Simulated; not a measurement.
Reactions of C2H8BGa, SMILES `C[BH][GaH][CH3]`.

Program: an electronic-structure code. Geometries: PBE0-D4/def2-TZVP. ΔE: electronic, gas phase. CCSD(T)/CBS adds triple-zeta CCSD(T) − MP2 to the extrapolated MP2 energy (def2 sets, frozen cores). This one scheme is used for every species. Functionals use def2-TZVPP. Elements past krypton have def2 core potentials. For Ga, Hf, Se outer-core shells are correlated without core-valence functions, which leaves a few kJ/mol of doubt a bond. Scalar relativity is left out up to krypton. One conformer a species, not always the lowest.

```tsv
reaction	ωB97X-V (kcal/mol)	ωB97M-V (kcal/mol)	r2SCAN-D4 (kcal/mol)	B2PLYP (kcal/mol)
`C[BH][GaH][CH3]` + `O[SiH2]F` → `CBO[SiH2]F` + `[CH3][GaH2]`	-38.1	-38.5	-37.3	-38.6
`C[BH][GaH][CH3]` + `CCCOC(=O)CCCl` → `CC(C)COC(=O)CCCl` + `[BH2][GaH][CH3]`	10.5	11.0	11.9	11.6
`C[BH][GaH][CH3]` + `C[N](C)[Hf]([OH])([Cl])[N](C)C` → `C[O][Hf]([Cl])([N](C)C)[N](C)C` + `[BH2][GaH][CH3]`	21.3	22.7	23.1	21.5
`C[BH][GaH][CH3]` + NH₃ → `[CH3][GaH][NH2]` + `BC`	-17.3	-17.1	-16.3	-18.2
`C[BH][GaH][CH3]` + `N=C[SiH3]` → `[CH3][GaH]/[N]=C\[SiH3]` + `BC`	-12.2	-12.2	-13.3	-13.9
`C[BH][GaH][CH3]` + `N[Si]O` → `CO[Si]N` + `C[BH][GaH2]`	17.3	18.5	18.4	18.6
`C[BH][GaH][CH3]` + `NCF` → `CBNCF` + `[CH3][GaH2]`	-36.8	-37.6	-36.2	-37.3
`C[BH][GaH][CH3]` + `NC=[Se]` → `CBNC=[Se]` + `[CH3][GaH2]`	-32.2	-32.9	-31.8	-33.3
`C[BH][GaH][CH3]` + CH₃NH₂ → `C[NH][GaH][CH3]` + `BC`	-17.4	-17.2	-16.9	-18.3
`C[BH][GaH][CH3]` + `BNC` → `BN(C)BC` + `[CH3][GaH2]`	-27.3	-27.9	-26.1	-27.0
```

**Question.** Give the CCSD(T)/CBS values in the same order. (Best estimate.)

**Answer.** Computed: -36.6, 10.2, 22.7, -17.2, -12.5, 20.2, -35.8, -32.6, -17.9, -26.7 kcal/mol.

Largest T1 diagnostic: 0.017, for `CBNC=[Se]`.

Wall-clock times of runs on species here (4 to 25 atoms): PBE0-D4/def2-TZVPP single point (25 runs), 0.46 to 16 s each on 2 to 4 threads, plus one NVIDIA H100 GPU for 5 of the runs; PBE0-D4/def2-TZVP vibrational analysis (16 runs), 7.5 s to 7.5 min each on 2 to 4 threads. They ran on various AMD EPYC and Arm Neoverse processors (where recorded). Some hosts and some GPUs were shared with other jobs. The program was a development build.
